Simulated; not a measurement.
Spin states of Ge(Me)4, started from a rough parent molecule geometry. Each multiplicity (1, 3) was relaxed separately from this start (or a copy with other small noise):

```xyz
17

C     -0.1764    -1.0638    -1.6614
Ge     0.0242     0.0145     0.0000
C     -0.0862     1.9112    -0.4407
C     -1.4903    -0.4441     1.2385
C      1.7302    -0.4484     0.8088
H     -1.1840    -0.9016    -2.1180
H     -0.1639    -2.1670    -1.4560
H      0.5400    -0.8412    -2.3829
H      0.2916     2.5600     0.4416
H     -1.0799     2.2545    -0.6227
H      0.5727     2.1861    -1.2650
H     -2.4357    -0.1968     0.8150
H     -1.4394    -1.5172     1.4983
H     -1.3986     0.1326     2.2038
H      1.8540    -1.4668     1.0442
H      2.5623    -0.1633     0.1413
H      1.8793     0.1514     1.7554
```

Charge 0. Energies are electronic, without zero-point terms. Runs at multiplicity 5 are not shown (unconverged, doubtful or too high), so this orders the listed states alone. The multiplicity alone is fixed; the spatial state is the one that the search reached.

Results with B3LYP (VWN5)/def2-TZVP (unrestricted):

| state | ΔE (kcal/mol) | <S²> | point group | bonding | Hessian |
|---|---|---|---|---|---|
| singlet | 0.0 | 0.00 | Td | same bonds, tetrahedral | minimum |
| triplet | 77.2 | 2.00 | C1 | separated C3H9Ge + CH3 (closest contact Ge···H 3.7 Å), [CH3].[CH3][Ge]([CH3])[CH3] | very flat minimum (lowest mode 8 cm⁻¹; its symmetry is not resolved) |

- singlet: distances Ge2–C1 1.976 Å, Ge2–C3 1.976 Å, Ge2–C4 1.976 Å, Ge2–C5 1.976 Å; angles at Ge2 109, 109, 109, 109, 109, 109°.
- triplet: distances Ge2–C3 1.987 Å, Ge2–C4 1.987 Å, Ge2–C5 1.987 Å; angles at Ge2 110, 110, 110°.

triplet: Which piece holds the spin is not read from the run.
triplet: Distances between the pieces and their soft modes are only loosely converged.
